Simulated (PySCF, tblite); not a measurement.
Isomers of C5H12F2Si, one GFN2-xTB conformer each. Single-point energies are computed at PBE0/pcSseg-1 (PySCF, gas phase, no added dispersion term), electronic only.

```csv
SMILES,GFN2-xTB relative energy (kJ/mol)
CC(C)[SiH2]CC(F)F,352.6
CC[C@@H](C)C[SiH](F)F,0.0
```

Conformers: `[CH3:1][CH:2]([CH3:3])[SiH2:4][CH2:5][CH:6]([F:7])[F:8]` with C1–C2–Si4–C5 179°, C2–Si4–C5–C6 -169°, Si4–C5–C6–F7 -55°; `[CH3:1][CH2:2][C@@H:3]([CH3:4])[CH2:5][SiH:6]([F:7])[F:8]` with C1–C2–C3–C4 68°, C2–C3–C5–Si6 66°, C3–C5–Si6–F7 154°.

**Question.** What does PBE0/pcSseg-1 give for the same structures?

**Answer.** 
```csv
SMILES,PBE0/pcSseg-1 E (Eh),PBE0/pcSseg-1 (kJ/mol),GFN2-xTB (kJ/mol),point group
CC[C@@H](C)C[SiH](F)F,-686.46517,0.0,0.0,C1
CC(C)[SiH2]CC(F)F,-686.34075,326.7,352.6,C1
```

Both levels put the same isomer lowest. As drawn, the lower has an Si–F bond, which the higher lacks; the higher has two fluorines on one carbon, which the lower lacks.

**Question.** Which frontier levels, dipoles and rotational constants go with these structures?

**Answer.** 
```tsv
SMILES	HOMO (eV, PBE0/pcSseg-1)	LUMO (eV)	dipole (D)	A, B, C (MHz)
CC[C@@H](C)C[SiH](F)F	-8.78	0.61	2.79	2837, 841.0, 737.2
CC(C)[SiH2]CC(F)F	-8.26	0.95	2.71	3882, 671.1, 621.1
```

**Question.** What happens when harmonic zero-point energies from GFN2-xTB frequencies are added?

**Answer.** 
```
               SMILES  ZPE (kJ/mol)  electronic (kJ/mol)  with ZPE (kJ/mol)
CC[C@@H](C)C[SiH](F)F         428.0                  0.0                0.0
    CC(C)[SiH2]CC(F)F         416.1                326.7              314.8
```

The zero-point energies span 11.9 kJ/mol. The order is unchanged.

Wall-clock times with 20 atoms in the input: PBE0/pcSseg-1 NMR shielding in PySCF (2 runs), 39 to 97 s each. They ran on one thread of Arm Neoverse V1 or Intel Xeon at 2.7 GHz. The hosts were shared, so the times are rough.
